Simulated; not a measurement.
`[NH2][ZnH]` + `C[SiH2]N` → `C[SiH2][NH][ZnH]` + NH₃ at 600 K and 1 bar (ligand exchange at a Zn–N bond).

Gas-phase electronic energies from the program, PBE0-D4/def2-TZVP geometries. CBS: MP2 limit from def2 TZ/QZ plus the TZ coupled-cluster correction, frozen cores. This one scheme is used for every species. Scalar relativity is left out up to krypton. Each species was taken in one conformer, which may not be the lowest.

| species | CCSD(T)/CBS energy (Eh) | H − E (kJ/mol) | S (J/(mol·K)) |
| --- | --- | --- | --- |
| `[NH2][ZnH]` | -1834.88092 | 113.5 | 307.4 |
| `C[SiH2]N` | -386.08232 | 261.1 | 384.5 |
| `C[SiH2][NH][ZnH]` | -2164.46335 | 263.6 | 454.8 |
| NH₃ | -56.50880 | 112.4 | 219.5 |

H − E and S are ideal-gas, rigid-rotor, harmonic terms from PBE0-D4/def2-TZVP, for one conformer and one mirror image of each species. 1 Eh = 2625.50 kJ/mol, R = 8.31446 J/(mol·K).

Question: By hand: ΔE, ΔH, ΔS and ΔG.

Answer: ΔE = (-2164.46335) + (-56.50880) − (-1834.88092) − (-386.08232) = -0.00891 Eh = -23.4 kJ/mol. Δ(H − E) = 263.6 + 112.4 − 113.5 − 261.1 = 1.4, so ΔH = -22.0 kJ/mol. ΔS = 454.8 + 219.5 − 307.4 − 384.5 = -17.6 J/(mol·K). ΔG = -22.0 − 600 × (-17.6)/1000 = -11.4 kJ/mol.

Question: By hand: the equilibrium constant, and the temperature at which ΔG would vanish if ΔH and ΔS stayed fixed.

Answer: log₁₀ K = −ΔG/(RT ln 10) = 1.0. ΔG = 0 at ΔH/ΔS = 1250 K, though so small a ΔS makes that figure unsure.

TΔS isn't small against ΔH here. A doubt of 5 kJ/mol in ΔE shifts log₁₀ K by 0.4 here. Other conformers and mirror images would add mixing entropy, several J/(mol·K) or more a flexible species. Modes under 60 cm⁻¹, often nearly free rotors, make the harmonic entropy too high. These are equilibria of isolated gas molecules and say nothing of rates. Largest T1 diagnostic: 0.016 (customary marks: 0.02 for closed shells, 0.045 for open ones).

Wall times of runs on species here (4 to 11 atoms): PBE0-D4/def2-TZVP relaxation (4 runs), 2.4 to 52 s each; PBE0-D4/def2-TZVP vibrational analysis (4 runs), 7.5 s to 2.6 min each. They ran on 2 to 4 threads of AMD EPYC 7R13 or Intel Xeon Platinum 8488C (where recorded). Some hosts were shared, so the times are rough. The program was a development build.
